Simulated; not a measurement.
`BSC` + `C=CCC(C)C` → `BCC(C)C` + `C=CSC`  (formal exchange of groups at a B–S bond)

Isolated molecules relaxed with PBE0-D4/def2-TZVP; ΔE leaves out vibrations. CBS: MP2 limit from def2 TZ/QZ plus the TZ coupled-cluster correction, frozen cores. Functionals use def2-TZVPP. B3LYP here is the variant with VWN-RPA as its local correlation; programs differ in this. One conformer a species, not always the lowest.

| level | ΔE (kcal/mol) |
| --- | --- |
| PBE0-D4 | 25.1 |
| B3LYP | 24.1 |

Task: What does CCSD(T)/CBS give? (Best estimate.)

Result: The calculation gave: +25.7 kcal/mol. The listed levels differ from it by -0.6, -1.6 kcal/mol.

Largest T1 diagnostic among the species: 0.014.

In def2-TZVPP, CCSD(T) changes the Hartree–Fock value by +2.7 kcal/mol (the triples alone add +0.5 kcal/mol) and MP2 changes it by +2.6 kcal/mol.

CCSD(T)/CBS has its own doubt, a few kJ/mol and more with outer-core shells, so smaller differences from it don't rank the levels.

Wall times of runs on species here: PBE0-D4/def2-TZVP vibrational analysis (3 runs), 47 s to 4.3 min each. They ran on 2 to 4 threads of Arm Neoverse V1 (where recorded). Some shared hosts; development build.
